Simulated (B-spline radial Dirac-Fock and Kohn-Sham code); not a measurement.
**Binding energies of Pu²⁵⁺ at several levels of theory**

System: the Pu²⁵⁺ ion, configuration [Xe] 4f14 5d1.

The density-functional columns are spherical, spin-unpolarised Dirac-Kohn-Sham results without Breit or QED terms: −ε is minus the orbital energy of the initial state and ΔSCF the difference of two total energies. The reference in the last column comes from Dirac-Fock (average of configuration) total-energy differences with a finite nucleus, the Breit interaction including its frequency dependence, and self-energy and vacuum-polarisation corrections. All numbers are from an atomic code on a B-spline grid, in eV; a selection of levels is shown. The Kohn-Sham columns are given as differences from the reference. For the 1s level of heavy atoms much of the gap between ΔSCF and the reference is the Breit and QED part, -794.6 eV here; for other levels the error of the functional can be larger.

| level | LDA −ε − DF | LDA ΔSCF − DF | Dirac-Fock |
| --- | --- | --- | --- |
| K | -18.8 | +793.0 | 122440.0 |
| L1 | -197.6 | -30.1 | 23770.2 |
| L2 | -120.4 | +96.1 | 22924.3 |
| L3 | -166.3 | +2.2 | 18713.0 |
| M1 | -130.1 | -70.9 | 6585.9 |
| M2 | -104.5 | -40.9 | 6203.8 |
| M3 | -106.5 | -50.9 | 5217.6 |
| M4 | -80.9 | -15.8 | 4620.0 |
| M5 | -84.2 | -21.7 | 4424.7 |
| N1 | -79.7 | -48.0 | 2192.3 |
| N2 | -68.3 | -36.5 | 2017.8 |
| N3 | -67.2 | -37.7 | 1752.8 |
| N4 | -50.8 | -21.0 | 1474.5 |
| N5 | -50.7 | -21.6 | 1425.7 |
| N6 | -30.6 | -0.3 | 1061.0 |
| N7 | -31.1 | -1.1 | 1048.3 |
| O1 | -24.8 | -6.3 | 930.8 |
| O2 | -14.8 | +3.4 | 852.4 |
| O3 | -15.4 | +1.3 | 776.6 |
| O4,5 | -13.5 | +2.2 | 660.0 |

Values without a named source are computed, but for edge energies of neutral atoms, which are taken from tables.
